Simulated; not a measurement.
All-electron atom: Ge XV in [Ne] 3s2 3p5.5 4s0.5 (fractional occupations, a model configuration).

Method: scalar-relativistic Kohn-Sham, PBE, spin-unpolarised, spherical densities, point nucleus; computed with a radial shooting solver on a logarithmic mesh with Libxc functionals.

Energy parts (hartree):
| part | energy |
|---|---|
| total | -2002.91859 |
| kinetic | 2041.81237 |
| electron-nucleus | -4503.02446 |
| Hartree | 522.34817 |
| exchange-correlation | -64.05467 |

Orbitals (lengths in bohr, moments of r in powers of bohr):
| orbital | occ. | eigenvalue (hartree) | <r^2> | <r^4> | <r> |
|---|---|---|---|---|---|
| 1s | 2 | -420.3743 | 0.002975 | 0.00002279 | 0.04701 |
| 2s | 2 | -68.12357 | 0.05137 | 0.004533 | 0.2089 |
| 2p | 6 | -61.80883 | 0.04078 | 0.003306 | 0.1827 |
| 3s | 2 | -21.04124 | 0.3466 | 0.1791 | 0.5519 |
| 3p | 5.5 | -19.04540 | 0.3452 | 0.1846 | 0.5470 |
| 3d | 0 | -16.03960 | 0.3010 | 0.1571 | 0.5075 |
| 4s | 0.5 | -9.70028 | 1.431 | 2.831 | 1.130 |
| 4p | 0 | -8.96147 | 1.510 | 3.193 | 1.157 |

The highest occupied level is 4s at -263.96 eV. The configuration is held as typed, so some empty levels lie below it. The density falls to 0.001 e/bohr^3 at r = 1.95 bohr. Summed over all electrons, <r^2> = 3.661 bohr^2, which gives a Langevin (diamagnetic) susceptibility term of -2.9 x 10^-6 cm^3/mol.

Run time: the run behind this needed 0.1 s (wall time) on one thread (processor not recorded).
